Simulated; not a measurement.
H$_{7}$B$_{3}$N$_{3}$, charge +1, singlet, geometry from GFN2-xTB; the program with CCSD/STO-3G.

Starting point, a job that works:

Input for the program:
Input:
```yaml
crystal:
  periodic: [false, false, false]
  atoms:
    - {symbol: B, position_ang: [0.86251219, -1.19327684, 0.20470020]}
    - {symbol: N, position_ang: [1.39506126, 0.13710217, 0.26582380]}
    - {symbol: B, position_ang: [0.66986180, 1.29721651, 0.08876115]}
    - {symbol: N, position_ang: [-0.82466883, 1.14092094, -0.19571883]}
    - {symbol: B, position_ang: [-1.41304089, -0.26903579, -0.26514000]}
    - {symbol: N, position_ang: [-0.54097915, -1.31871608, -0.06312431]}
    - {symbol: H, position_ang: [1.53770716, -2.12740221, 0.36494437]}
    - {symbol: H, position_ang: [2.38574493, 0.21228932, 0.45529505]}
    - {symbol: H, position_ang: [1.11296446, 2.37378670, 0.14057704]}
    - {symbol: H, position_ang: [-1.03809559, 1.62294398, -1.07286357]}
    - {symbol: H, position_ang: [-1.34412975, 1.67284054, 0.50748952]}
    - {symbol: H, position_ang: [-2.55236918, -0.38238491, -0.48219127]}
    - {symbol: H, position_ang: [-0.90438046, -2.26174200, -0.10372250]}
basis:
  gaussian:
    orbitals: STO-3G
total_charge: 1
magnetization: {spin_polarized: false}
correlation: {method: ccsd}
```

It converges to -238.87499 Eh.

Edit:
```diff
 correlation: {method: ccsd}
+accuracy: tight
```

Q: Predict the outcome of the edited job.

A: accuracy has a value that isn't offered. The program stops before any SCF cycle: `Error: YAML parse error: error: line 23 column 1: unknown variant 'tight', expected one of low, medium, high`.

Edit:
```diff
-    - {symbol: H, position_ang: [-1.03809559, 1.62294398, -1.07286357]}
+    - {symbol: H, position_ang: [-0.88869686, 1.28552785, -0.45886225]}
```

Q: What happens when this is run?

A: Two atoms were placed far too close. The run ends without an error, but with the wrong result: -235.04463 Eh against -238.87499 Eh for the correct input (3.83 Eh).

Edit:
```diff
 total_charge: 1
-magnetization: {spin_polarized: false}
+magnetization: {spin_polarized: true, initial_magnetization: 2}
 correlation: {method: ccsd}
```

Q: What does the program do after this edit?

A: 2 unpaired electrons were typed, another state of the same parity. The run ends without an error, but with the wrong result: -238.62992 Eh against -238.87499 Eh for the correct input (153.8 kcal/mol). Signs: <S^2> 2.03 in place of 0.00; the stability check finds the triplet's Hartree–Fock reference to be a saddle point, not a minimum, and the report flags other roots. The difference therefore need not be the gap to the lowest triplet.

Edit:
```diff
 magnetization: {spin_polarized: false}
-correlation: {method: ccsd}
+correlation: {method: "RI-MP2"}
```

Q: What does the program do after this edit?

A: The method is typed in another program's spelling. The program stops before any SCF cycle: `Error: YAML parse error: error: line 22 column 23: unknown variant 'RI-MP2', expected one of mp2, rpa, ccsd, ccsd_t, bccd, bccd_t, ccsdt, ccsdt_q, ccsdt_q_b, ccsdtq, fci, sc_nevpt2, fic_nevpt4_sd, fic_mrcisd_q, fic_mrcisd_q_relaxed`.
